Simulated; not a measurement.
Reactions of `[SiH3][SiH2]BCl`.

Program: an electronic-structure code. Geometries: PBE0-D4/def2-TZVP. ΔE: electronic, gas phase. CBS: MP2 limit from def2 TZ/QZ plus the TZ coupled-cluster correction, frozen cores. This one scheme is used for every species. Functionals use def2-TZVPP. For Ge outer-core shells are correlated without core-valence functions, which leaves a few kJ/mol of doubt a bond. Scalar relativity is left out up to krypton. Each species was taken in one conformer, which may not be the lowest. Close contacts that the SMILES don't draw, and that count in the energies: O···B 1.66 Å in `BC(O)O`; O···B 1.70 Å in `BC(O)OBCl`.

```csv
reaction,MP2/CBS(def2) (kJ/mol),r2SCAN-D4 (kJ/mol),CCSD/CBS(def2) (kJ/mol)
`[SiH3][SiH2]BCl` + `BC(O)O` → `BC(O)OBCl` + `[SiH3][SiH3]`,-144,-137,-143
`[SiH3][SiH2]BCl` + `O[SiH2][SiH3]` → `[SiH3][SiH2]OBCl` + `[SiH3][SiH3]`,-159,-155,-157
`[SiH3][SiH2]BCl` + `[SiH3][GeH2][Cl]` → `[SiH3][GeH]([Cl])[BH]Cl` + `[SiH3][SiH3]`,-15,-8,-12
`[SiH3][SiH2]BCl` + `OCC(F)(F)F` → `FC(F)(F)COBCl` + `[SiH3][SiH3]`,-151,-148,-149
`[SiH3][SiH2]BCl` + `N=CCF` → `FC/C=N\[SiH3]` + `[SiH3]BCl`,-22,-10,-16
`[SiH3][SiH2]BCl` + H₂S → `S[SiH2]BCl` + SiH₄,-57,-46,-49
`[SiH3][SiH2]BCl` + CH₄ → `C[SiH2]BCl` + SiH₄,12,23,14
`[SiH3][SiH2]BCl` + NH₃ → `NB[SiH2][SiH3]` + HCl,-46,-49,-49
`[SiH3][SiH2]BCl` + CH₃OH → `COB[SiH2][SiH3]` + HCl,-48,-51,-51
`[SiH3][SiH2]BCl` + CH₃SH → `CS[SiH2]BCl` + SiH₄,-59,-44,-49
```

Problem. Give the CCSD(T)/CBS values in the same order. (Best estimate.)

Solution. Computed: -140, -155, -13, -147, -14, -48, 16, -48, -52, -49 kJ/mol.

Largest T1 diagnostic: 0.015, for `COB[SiH2][SiH3]`.

Wall times of runs on species here (2 to 14 atoms): PBE0-D4/def2-TZVPP single point (25 runs), 0.2 to 6.5 s each on 2 to 4 threads, plus one NVIDIA H100 GPU for 2 of the runs; CCSD(T)/def2-TZVPP single point (25 runs), 0.25 s to 16 min each on 2 to 4 threads, plus one NVIDIA H100 GPU for 4 of the runs. They ran on various AMD EPYC, Arm Neoverse and Intel Xeon processors (where recorded). Some hosts and some GPUs were shared, and the program was a development build.
